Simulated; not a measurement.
Species: Ts. Configuration: [Rn] 5f14 6d10 7s2 7p5 (a chosen configuration; the ground configuration is not known). Method: scalar-relativistic Kohn-Sham, LDA (Slater exchange, Perdew-Zunger correlation), spin-polarised, spherical densities, point nucleus; open shells are filled with parallel spins first (spin-orbit coupling, left out, can overturn this in heavy ions); computed with a radial shooting solver on a logarithmic mesh with Libxc functionals.

Local quantities along the radius. ELF = 1/(1 + alpha^2) is the electron localisation function; alpha = (tau - tau_W)/tau_unif compares the Pauli kinetic energy density with that of the uniform gas (summed over spins). tau is taken from the large components.

```
   r/bohr * ELF (the largest magnitude, 1, reaches the edge; | marks zero)
 0.001307 |                                                      *
 0.001785 |                                                      *
 0.002458 |                                                      *
 0.003386 |                                                      *
 0.004625 |                                                    *
  0.00637 |                                             *
 0.008772 |                            *
  0.01198 |                 *
   0.0165 |                         *
  0.02273 |                                       *
  0.03105 |                                       *
  0.04276 |                        *
  0.05888 |                     *
  0.08044 |                                    *
   0.1108 |                             *
   0.1526 |                    *
   0.2084 |                                     *
    0.287 |                        *
   0.3921 |                       *
     0.54 |                                  *
   0.7436 |                       *
    1.016 |                            *
    1.399 |                           *
    1.927 |                        *
    2.632 |                             *
    3.625 |                             *
    4.992 |             *
    6.819 |*
    9.391 *
```

On this mesh the ELF has minima near r = 0.012, 0.050, 0.13, 0.34, 0.74, 1.9 bohr, which separate the shells, and maxima near 0.026 (0.76), 0.094 (0.68), 0.21 (0.69), 0.54 (0.63), 1.2 (0.56), 3.1 (0.58).

Timing: the calculation behind this took 0.63 s (wall time) on one thread of Intel Xeon Platinum 8488C. The host was shared with other jobs, which can slow a run.
